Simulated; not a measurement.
Hs12+, 96 electrons, occupied as [Rn] 5f10. All-electron calculation, Dirac Kohn-Sham, LDA (Slater exchange, Perdew-Wang correlation), spin-unpolarised, spherical densities, finite nucleus; open shells fill j = l - 1/2 first; Fermi nuclear charge, rms radius 5.97 fm (estimated from 0.836 A^(1/3) + 0.57 fm). Program: a radial shooting solver on a logarithmic mesh with Libxc functionals.

Spin-orbit splittings of the eigenvalues, e(l+1/2) - e(l-1/2), with zeta = 2 splitting/(2l+1) and mean radii in bohr:

shell  occ.  splitting (eV)  zeta (eV)  <r> j=l-1/2  <r> j=l+1/2
2p        6            8822       5881      0.03388      0.04656
3p        6            2115       1410       0.1057       0.1282
3d       10           378.2      151.3       0.1095       0.1158
4p        6           594.4      396.2       0.2404       0.2823
4d       10           99.75      39.90       0.2740       0.2854
4f       14           28.93      8.267       0.2651       0.2705
5p        6           168.0      112.0       0.4953       0.5770
5d       10           24.84      9.935       0.6121       0.6365
5f       10           5.257      1.502       0.7333       0.7472
6p        6           41.21      27.48        1.019        1.177

Timing: the run behind this needed 0.2 s (wall time) on one thread (processor not recorded).
